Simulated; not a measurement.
Ideal-gas functions of `[CH2]1[NH][SnH2]1` at 298.15 K and 1 bar, from a frequency run at PBE0-D4/def2-TZVP.

Molar mass 149.77 g/mol, point group C1 (symmetry number 1), electronic degeneracy 1, moments of inertia 23.626, 150.505, 162.236 u Å². Harmonic wavenumbers (cm⁻¹, unscaled): 142, 163, 254, 444, 460, 530, 750, 1034, 1051, 1098, 1349, 1434, 1604, 1754, 1790, 3065, 3163, 3486.

Use S(trans) = R[1.5 ln M + 2.5 ln T − 1.1517]; rotational temperatures θ = 24.2544 K / I; S(rot) = R[ln(√π/σ · √(T³/θAθBθC)) + 1.5]; for each mode x = 1.438777 ν̃/T, S = R[x/(eˣ − 1) − ln(1 − e⁻ˣ)] and H = RT x/(eˣ − 1); 1 cm⁻¹ = 0.0119627 kJ/mol; R = 8.31446 J/(mol·K).

**Question.** By hand: the entropy, in J/(mol·K).

**Answer.** Translation 171.3. Rotation: θ = 1.0266, 0.1612, 0.1495 K, giving 103.7. Vibration, mode by mode: 11.62, 10.52, 7.12, 3.41, 3.21, 2.46, 1.05, 0.34, 0.32, 0.26, 0.09, 0.07, 0.03, 0.02, 0.01, 0.00, 0.00, 0.00, in all 40.5. Electronic 0.0. Sum 315.5 J/(mol·K).

**Question.** By hand: H − E and G − E in kJ/mol, counted from the electronic energy.

**Answer.** Zero-point energy ½ × 23571 × 0.0119627 = 141.0; thermal vibration 7.1; translation, rotation and pV give 4 RT = 9.9. H − E = 158.0 kJ/mol, and G − E = 158.0 − 298.15 × 315.5/1000 = 63.9 kJ/mol.

Vibration gives 13 % of the entropy, 11.6 J/(mol·K) of it from the mode under 150 cm⁻¹: soft modes count most, and the harmonic formula is weakest for them. The sum counts one conformer and one mirror image; others add a mixing term.

Wall-clock times of runs on this molecule (8 atoms): PBE0-D4/def2-TZVP relaxation, 24 s; PBE0-D4/def2-TZVP vibrational analysis, 87 s. They ran on 2 threads of AMD EPYC 7R32. The hosts were shared, so the times are rough. The program was a development build.
